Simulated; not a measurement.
All-electron atom: Cs+ in [Kr] 4d10 5s1 5p6 4f1 (not the ground configuration).

Calculated with a radial shooting solver on a logarithmic mesh with Libxc functionals: scalar-relativistic Kohn-Sham, PBE, spin-polarised, spherical densities, finite nucleus; open shells are filled with parallel spins first (spin-orbit coupling, left out, can overturn this in heavy ions); Fermi nuclear charge, rms radius 4.8041 fm.

Energy parts (eV):
total: -211848.53
kinetic: 223188.17
electron-nucleus: -512096.77
Hartree: 82275.46
exchange-correlation: -5215.38

Orbitals (lengths in bohr, moments of r in powers of bohr; <r^-3> diverges for s and p1/2):
| orbital | occ. | eigenvalue (eV) | <1/r> | <r^-3> |
|---|---|---|---|---|
| 1s up | 1 | -35807.96 | 59.39 | - |
| 1s down | 1 | -35807.88 | 59.39 | - |
| 2s up | 1 | -5626.105 | 13.64 | - |
| 2s down | 1 | -5626.063 | 13.64 | - |
| 2p up | 3 | -5048.242 | 13.00 | 6587 |
| 2p down | 3 | -5048.196 | 13.00 | 6587 |
| 3s up | 1 | -1178.044 | 4.917 | - |
| 3s down | 1 | -1177.947 | 4.917 | - |
| 3p up | 3 | -992.0544 | 4.668 | 1283 |
| 3p down | 3 | -991.9555 | 4.668 | 1284 |
| 3d up | 5 | -719.0309 | 4.423 | 176.6 |
| 3d down | 5 | -718.9435 | 4.423 | 176.7 |
| 4s up | 1 | -230.8948 | 2.016 | - |
| 4s down | 1 | -230.6353 | 2.017 | - |
| 4p up | 3 | -171.4493 | 1.854 | 262.2 |
| 4p down | 3 | -171.1669 | 1.855 | 262.4 |
| 4d up | 5 | -84.9180 | 1.583 | 28.44 |
| 4d down | 5 | -84.5387 | 1.586 | 28.54 |
| 5s up | 1 | -36.9445 | 0.7668 | - |
| 5s down | 0 | -35.8643 | 0.7648 | - |
| 5p up | 3 | -23.1940 | 0.6472 | 33.97 |
| 5p down | 3 | -22.2220 | 0.6419 | 33.29 |
| 6s up | 0 | -7.6844 | 0.2836 | - |
| 5d up | 0 | -7.2787 | 0.4020 | 1.730 |
| 6s down | 0 | -7.0890 | 0.2911 | - |
| 5d down | 0 | -6.6373 | 0.3976 | 1.643 |
| 4f up | 1 | -2.3736 | 0.3842 | 0.5361 |

The highest occupied level is 4f up at -2.374 eV. The configuration is held as typed, so some empty levels lie below it. The spin density at the nucleus is 112.5 e/bohr^3 (1s 0.4, 2s 0.2, 3s -0.1, 4s -0.1, 5s 112.2). Summed over all electrons, <r^2> = 84.90 bohr^2, which gives a Langevin (diamagnetic) susceptibility term of -67.2 x 10^-6 cm^3/mol. The density falls to 0.001 e/bohr^3 at r = 4.13 bohr.

The run behind this took 0.41 s (wall time) on one thread (processor not recorded).
